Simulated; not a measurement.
C16H30CoN2O4⁻, that is Co(tmeda)(acac)2 with one electron more. Total charge -1; triplet. Geometry PBE-D4/def2-SVP, that of the neutral quartet; atoms count from 1.

Cartesian coordinates in Å:
```
Co 0.1591 -0.0530 0.0853
N 1.5273 -1.8225 0.1384
C 0.8929 -2.8961 0.9125
C 1.8058 -2.2852 -1.2274
C 2.7386 -1.3030 0.7937
C 2.4044 -0.3918 1.9726
N 1.6228 0.7838 1.5560
C 2.4511 1.7936 0.8863
C 0.9096 1.3895 2.6879
H 1.5577 -3.7916 0.9845
H -0.0528 -3.1871 0.4176
H 0.6333 -2.5440 1.9269
H 2.5098 -3.1529 -1.2329
H 2.2243 -1.4473 -1.8137
H 0.8514 -2.5827 -1.7016
H 3.3116 -0.7373 0.0320
H 3.4024 -2.1338 1.1416
H 3.3495 -0.0908 2.4903
H 1.7984 -0.9467 2.7165
H 3.2147 2.2189 1.5828
H 1.7998 2.6103 0.5220
H 2.9544 1.3615 0.0029
H 1.6174 1.7925 3.4528
H 0.2734 2.2106 2.3067
H 0.2441 0.6330 3.1414
O -1.1284 -1.0135 -1.1619
C -2.3567 -1.2283 -0.8899
C -3.2427 -1.5684 -2.0737
C -2.9266 -1.1766 0.4085
C -2.2086 -0.9286 1.6026
C -2.9484 -0.9546 2.9267
O -0.9531 -0.6896 1.6762
H -4.2910 -1.7774 -1.7895
H -3.2211 -0.7237 -2.7932
H -2.8269 -2.4473 -2.6080
H -4.0020 -1.3838 0.4990
H -4.0093 -1.2514 2.8281
H -2.9001 0.0539 3.3887
H -2.4377 -1.6490 3.6253
O 1.2047 0.6059 -1.5409
C 0.7214 1.4201 -2.4026
C 1.4364 1.4577 -3.7400
C -0.3903 2.2703 -2.1927
C -1.1217 2.3724 -0.9811
C -2.2547 3.3768 -0.8832
O -0.9039 1.6802 0.0688
H 1.0425 2.2327 -4.4238
H 2.5204 1.6299 -3.5780
H 1.3417 0.4658 -4.2301
H -0.6855 2.9303 -3.0203
H -2.3879 3.9767 -1.8029
H -2.0744 4.0574 -0.0258
H -3.1972 2.8343 -0.6615
```

Single mean-field runs in def2-TZVP are fitted with def2-universal-jkfit. The charge -1 triplet is spin-contaminated (final ⟨S²⟩ up to 2.65, 2.00 for a pure state). The highest occupied level of the charge -1 triplet lies above zero (up to 1.48 eV). Energy differences disagree on whether the electron is bound (positive means bound): -0.34 eV (vertical, against the charge 0 quartet, at PBE0-D4/def2-TZVP), but 0.11 eV at r2SCAN-D4/def2-TZVP.

Question: Estimate the Mulliken populations of the heavy atoms from the PBE0/def2-TZVP orbitals of the program.

Answer: 
```csv
atom,charge (e),spin (α − β),d electrons
Co1,0.63,2.48,7.48
N2,-0.04,0.02,–
C3,-0.31,0.00,–
C4,-0.30,0.00,–
C5,-0.16,0.00,–
C6,-0.16,0.00,–
N7,-0.04,0.02,–
C8,-0.31,0.00,–
C9,-0.30,0.00,–
O26,-0.50,0.00,–
C27,0.38,-0.17,–
C28,-0.40,0.02,–
C29,-0.48,0.08,–
C30,0.39,-0.17,–
C31,-0.41,0.02,–
O32,-0.53,0.01,–
O40,-0.53,0.01,–
C41,0.39,-0.17,–
C42,-0.41,0.02,–
C43,-0.48,0.08,–
C44,0.38,-0.17,–
C45,-0.40,0.02,–
O46,-0.50,0.00,–
```
Mulliken values depend strongly on the basis.

Question: Where does the spin sit?

Answer: Summed by element: Co 2.48, N 0.03, C -0.44, H -0.09, O 0.02, of 2 unpaired in all. Largest on single atoms: Co1 2.48, C41 -0.17, C30 -0.17.

Question: And the Mayer bond orders between heavy atoms (over 0.3)?

Answer: Co1–O26 0.33 (2.03 Å); Co1–O32 0.36 (2.04 Å); Co1–O40 0.36 (2.04 Å); Co1–O46 0.33 (2.03 Å); N2–C3 0.96 (1.47 Å); N2–C4 0.96 (1.47 Å); N2–C5 0.96 (1.47 Å); C5–C6 1.05 (1.53 Å); C6–N7 0.96 (1.47 Å); N7–C8 0.96 (1.47 Å); N7–C9 0.96 (1.47 Å); O26–C27 1.49 (1.28 Å); C27–C28 0.96 (1.52 Å); C27–C29 1.35 (1.42 Å); C29–C30 1.37 (1.42 Å); C30–C31 0.95 (1.52 Å); C30–O32 1.42 (1.28 Å); O40–C41 1.42 (1.28 Å); C41–C42 0.95 (1.52 Å); C41–C43 1.37 (1.42 Å); C43–C44 1.35 (1.42 Å); C44–C45 0.96 (1.52 Å); C44–O46 1.49 (1.28 Å).
